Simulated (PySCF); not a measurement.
**Optical rotation: `InChI=1S/C3H12AsNSi2/c1-6-3-2-5-7(3)4/h3,5,7H,2,4,6H2,1H3/t3-,7+/m1/s1`**

Geometry:
```csv
atom,x (Å),y (Å),z (Å)
C1,2.340,1.309,0.607
Si2,1.765,-0.492,0.450
C3,0.184,-0.523,-0.578
C4,-0.541,-1.868,-0.671
N5,-1.892,-1.378,-0.479
Si6,-1.461,0.188,0.113
As7,-2.559,1.901,-1.006
H8,3.228,1.385,1.225
H9,1.570,1.931,1.055
H10,2.580,1.735,-0.363
H11,1.504,-1.048,1.786
H12,2.812,-1.302,-0.193
H13,0.383,-0.141,-1.582
H14,-0.227,-2.556,0.123
H15,-0.428,-2.381,-1.631
H16,-2.621,-2.034,-0.245
H17,-1.392,0.336,1.589
H18,-1.701,2.922,-0.316
H19,-3.554,2.026,0.110
```

Method: PySCF, TDDFT wB97X-D/def2-SVPD circular dichroism and optical rotation, one conformer, gas phase. Geometry: GFN2-xTB.

The molecule is flexible and this is one conformer; a measurement averages over conformers. The calculation is non-relativistic, which matters for the atoms heavier than Zn.

Stereocentres: C3 R, Si6 R.

Question: What is the specific rotation at 633, 589.3, 546, 436, 405, 365, 355 nm?

Answer: [α] in deg dm⁻¹ (g/mL)⁻¹:
| λ (nm) | origin-invariant length gauge | modified velocity gauge | length gauge (centre of mass) | isotropic polarisability (au) |
| --- | --- | --- | --- | --- |
| 633 | -31.9 | -18.4 | -32.0 | 131.2 |
| 589.3 | -36.7 | -20.8 | -36.9 | 131.9 |
| 546 | -42.6 | -23.4 | -42.8 | 132.7 |
| 436 | -62.7 | -28.0 | -63.0 | 136.2 |
| 405 | -68.0 | -25.1 | -68.4 | 137.8 |
| 365 | -67.3 | -7.5 | -67.8 | 140.6 |
| 355 | -63.3 | +2.4 | -64.0 | 141.5 |

Where the gauges differ in sign the basis doesn't settle the rotation.

Question: And for the mirror image at 589.3 nm?

Answer: +36.7 deg dm⁻¹ (g/mL)⁻¹ (origin-invariant length gauge): the same size and the opposite sign.

Question: What is the molar rotation [Φ] = [α]·M/100 of the geometry above at 589.3 nm?

Answer: With M = 193.23 g/mol, -71.0 deg cm² dmol⁻¹ (origin-invariant length gauge).

The first excitation lies at 5.39 eV (230 nm) with R = +29.7 × 10⁻⁴⁰ esu² cm² (velocity form).

Time and hardware: the PySCF run behind this (19 atoms in its input) took 3.5 min of wall time on one thread of Intel Xeon Platinum 8375C, with a peak memory of 1.3 GiB. The host was shared with other jobs.
